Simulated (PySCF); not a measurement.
C2H6F2Si. Atoms are numbered in the order given.

```xyz
11

C      1.9463    -0.5565    -0.6552
Si     0.3853     0.3490    -0.1965
F      0.5606     0.9550     1.3075
C     -1.0851    -0.8367    -0.1864
F     -2.2710    -0.1557    -0.0096
H      2.8174     0.1124    -0.5818
H      1.8957    -0.9329    -1.6892
H      2.1203    -1.4129     0.0148
H      0.0981     1.4953    -1.1019
H     -1.1274    -1.3968    -1.1400
H     -0.9724    -1.5867     0.6184
```

Geometry optimised at PBE0-D3(BJ)/def2-SVP. The structure was generated by enumeration; whether it is a known compound was not checked. The values are those of a single conformer.

Calculation: PySCF with PBE/def2-TZVP.

ESP charges are fitted to the potential on shells at 1.4 to 2.0 van der Waals radii. Atomic charges (e):

```csv
atom,Mulliken,Löwdin,ESP fit,IAO,meta-Löwdin
C1,-0.48,-0.45,-0.84,-0.77,-0.62
Si2,0.48,0.17,0.76,1.20,1.03
F3,-0.30,0.01,-0.30,-0.52,-0.49
C4,-0.08,-0.46,-0.18,-0.28,-0.18
F5,-0.20,0.10,-0.18,-0.31,-0.30
H6,0.15,0.14,0.23,0.17,0.14
H7,0.14,0.14,0.20,0.17,0.14
H8,0.14,0.14,0.22,0.17,0.14
H9,-0.05,-0.03,-0.13,-0.14,-0.11
H10,0.10,0.13,0.11,0.15,0.12
H11,0.11,0.13,0.12,0.15,0.12
```

Give the Mayer and Wiberg (Löwdin basis) orders of the bonds. (An estimate is asked for; the answer gives what the named calculation found.)


| bond | Mayer | Wiberg |
|---|---|---|
| C1–Si2 | 1.00 | 1.23 |
| Si2–F3 | 1.12 | 1.69 |
| Si2–C4 | 0.99 | 1.12 |
| C4–F5 | 1.00 | 1.69 |
| C1–H6 | 0.94 | 0.89 |
| C1–H7 | 0.94 | 0.89 |
| C1–H8 | 0.94 | 0.90 |
| Si2–H9 | 0.93 | 0.90 |
| C4–H10 | 0.92 | 0.89 |
| C4–H11 | 0.93 | 0.89 |
